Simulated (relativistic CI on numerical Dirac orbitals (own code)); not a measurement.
**Am4+: 5f valence photoemission**

Computed with this model: Dirac-Coulomb-Breit CI, KLI orbitals optimised for each configuration, QED by a radiative potential, multiplet model of photoemission in the sudden approximation, unscaled Slater integrals; configurations [Rn] 5f5 → [Rn] 5f4; 300 K; Lorentzian 0.2 eV and Gaussian 0.3 eV FWHM. Energies are those of the free ion, without screening or charge transfer. The energies are binding energies and can lie tens of eV above those of solids. S is read from ⟨S²⟩ = S(S + 1).

Computed curve for free ion, scaled to 100 at the maximum (points under 2 are left out and the grid is thinned):

```tsv
Energy (eV)	Intensity
49.4	2.1
49.6	3.4
49.7	4.4
49.9	9.6
50.1	32.4
50.2	60.0
50.4	100.0
50.5	80.0
50.7	28.5
50.9	21.9
51.0	25.4
51.2	18.8
51.4	7.6
51.5	5.7
51.7	5.2
51.9	7.7
52.0	12.7
52.2	32.7
52.4	32.8
52.5	23.6
52.7	12.5
52.8	12.9
53.0	23.9
53.2	29.2
53.3	22.5
53.5	8.5
53.7	4.1
53.8	3.7
54.0	5.5
54.2	6.5
54.3	5.4
54.5	4.6
54.7	7.8
54.8	9.2
55.0	10.8
55.1	11.2
55.3	8.4
55.5	4.2
55.6	3.2
55.8	2.2
```

The ground state has S = 2.29, and the centroid lies at 51.73 eV.
